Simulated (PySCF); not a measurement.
Isomers of C7H15B. Computed, not measured: TDDFT wB97X-D/def2-SVPD, vertical, gas phase, core orbitals frozen in the response in PySCF 2.14.0, density-fitted response routines. Geometries: PBE0-D3(BJ)/def2-SVP; one conformer of each isolated species. Triplets are in the Tamm–Dancoff approximation. 'Strongest' means the level of largest summed f among the lowest 10 singlets; it needn't be the same kind of state in each.

Question: Rank by computed lowest singlet excitation energy, highest first.
A. `CB(C)CC=C(C)C`
B. `BC/C(C)=C(\C)CC`
C. `CCCBC1CCC1`
D. `CC[C@@H]1CBC[C@@H]1C`

Answer: B (6.11 eV), D (5.98 eV), C (5.78 eV), A (5.56 eV).

```
              SMILES  S1 (eV)  f (strongest)  α (au)  gap (eV)  f (S1)  S1 mainly
     BC/C(C)=C(\C)CC     6.11           0.29   100.1     10.17   0.293  H→L (90%)
CC[C@@H]1CBC[C@@H]1C     5.98           0.03    94.6     11.44   0.000  H→L (88%)
          CCCBC1CCC1     5.78           0.05    96.8     10.90   0.002  H→L (92%)
       CB(C)CC=C(C)C     5.56           0.44   101.9      9.88   0.006  H→L (88%)
```

H and L stand for HOMO and LUMO.

Mean S1 by what the SMILES shows (count): single bonds only 5.88 eV (2); a double or triple bond but no aromatic ring 5.83 eV (2).

- `BC/C(C)=C(\C)CC`: Löwdin shares by element: HOMO carbon 56% or more, boron 17% (atoms not listed hold the other 27%); LUMO carbon 50% or more, boron 13% (atoms not listed hold the other 37%).
- `CC[C@@H]1CBC[C@@H]1C`: Löwdin shares by element: HOMO carbon 48% or more, boron 24% (atoms not listed hold the other 28%); LUMO boron 47%, carbon 25% or more, hydrogen 10% or more (atoms not listed hold the other 18%).
- `CCCBC1CCC1`: Löwdin shares by element: HOMO carbon 43% or more, boron 19% (atoms not listed hold the other 38%); LUMO boron 43%, carbon 23% or more, hydrogen 9% or more (atoms not listed hold the other 25%).
- `CB(C)CC=C(C)C`: Löwdin shares by element: HOMO carbon 75% or more (atoms not listed hold the other 25%); LUMO boron 40%, carbon 35% or more (atoms not listed hold the other 24%).

Time and hardware: 4 timed runs behind this (TDDFT wB97X-D/def2-SVPD; inputs of 23 atoms) took 3.8 to 16 min of wall time each, on one thread of Arm Neoverse N1 or Intel Xeon at 2.7 GHz. The hosts were shared, so the times are rough.
